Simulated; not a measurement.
Ar3+, configuration [Ne] 3s2 3p3.

Calculated with a radial shooting solver on a logarithmic mesh with Libxc functionals: non-relativistic Kohn-Sham, PBE, spin-polarised, spherical densities, point nucleus; open shells are filled with parallel spins first.

Energy parts (hartree):
| part | energy |
|---|---|
| total | -524.25867 |
| kinetic | 523.75046 |
| electron-nucleus | -1222.67421 |
| Hartree | 204.08655 |
| exchange-correlation | -29.42147 |

Orbitals (lengths in bohr, moments of r in powers of bohr; <r^-3> diverges for s and p1/2; r(90%) holds 90 % of the orbital's charge):
| orbital | occ. | eigenvalue (hartree) | <r^-3> | r(90%) |
|---|---|---|---|---|
| 1s up | 1 | -115.9925 | - | 0.154 |
| 1s down | 1 | -115.9649 | - | 0.154 |
| 2s up | 1 | -12.59672 | - | 0.649 |
| 2s down | 1 | -12.57125 | - | 0.648 |
| 2p up | 3 | -10.22209 | 125.4 | 0.623 |
| 2p down | 3 | -10.18598 | 125.2 | 0.622 |
| 3s up | 1 | -2.46393 | - | 1.91 |
| 3s down | 1 | -2.29031 | - | 1.94 |
| 3p up | 3 | -1.89650 | 14.06 | 2.10 |
| 3p down | 0 | -1.72999 | 13.86 | 2.15 |
| 3d up | 0 | -1.07443 | 0.9869 | 2.62 |
| 3d down | 0 | -0.93545 | 0.9350 | 2.80 |
| 4s up | 0 | -0.81280 | - | 4.40 |

The highest occupied level is 3p up at -51.606 eV. The electron density at the nucleus is 3853 e/bohr^3. The spin density at the nucleus is -0.3458 e/bohr^3 (1s -0.5298, 2s 0.1908, 3s -0.0068), a Fermi contact field of -18.1 T.

Cost: the run behind this took 0.1 s on one thread (processor not recorded).
